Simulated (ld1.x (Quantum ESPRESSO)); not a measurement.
# Pseudopotential generation for mercury: RRKJ, PBEsol, non-relativistic.

| Item | Value |
| --- | --- |
| Element | mercury |
| Generator | ld1.x (Quantum ESPRESSO) 7.5 |
| Type | norm-conserving RRKJ (Kleinman–Bylander form) |
| Functional | PBEsol |
| Relativity | non-relativistic |
| Frozen core | [Xe] 4f14 |
| Valence charge | 12 |
| Reference configuration | 5d9 6s0 6p0 (charge +3) |
| Partial waves | 6p (bound, empty): rc 2.15 bohr; 5d (bound): rc 1.80 bohr; 6s (bound, empty): rc 1.85 bohr |
| Local potential | the s channel |
| Core correction | Bessel-smoothed model core, default radius (core density twice the valence density) |
| rho0 | 0.02 |

All-electron outer shells of the reference configuration (PBEsol, non-relativistic, ld1.x):

```
shell  level (eV)  outermost node (bohr)  outermost maximum (bohr)
   5p      -93.94                   0.53                      0.97
   5d      -43.54                   0.55                      1.14
   6s      -29.92                   1.18                      2.21
   6p      -22.90                   1.29                      2.54
```

Calculated quality:

```
Cutoffs needed           : 45 Ry and 50 Ry (the cutoffs (Ry, on a coarse ladder) from which the occupation-weighted sum of valence levels, in a spherical-Bessel basis at the reference potential, stays within 10 and 1 mRy of its value at 400 Ry)
Ghost test               : no extra level below or beside the all-electron valence levels (p, d, s, f tested) (spherical-Bessel basis up to 400 Ry, 20 bohr box)
Largest excitation error : -173 meV (all-electron minus pseudo) for 5d10 6s0 6p0, out of 7 test configurations
```

Generation and tests took about 1 s on one core of a shared server CPU.
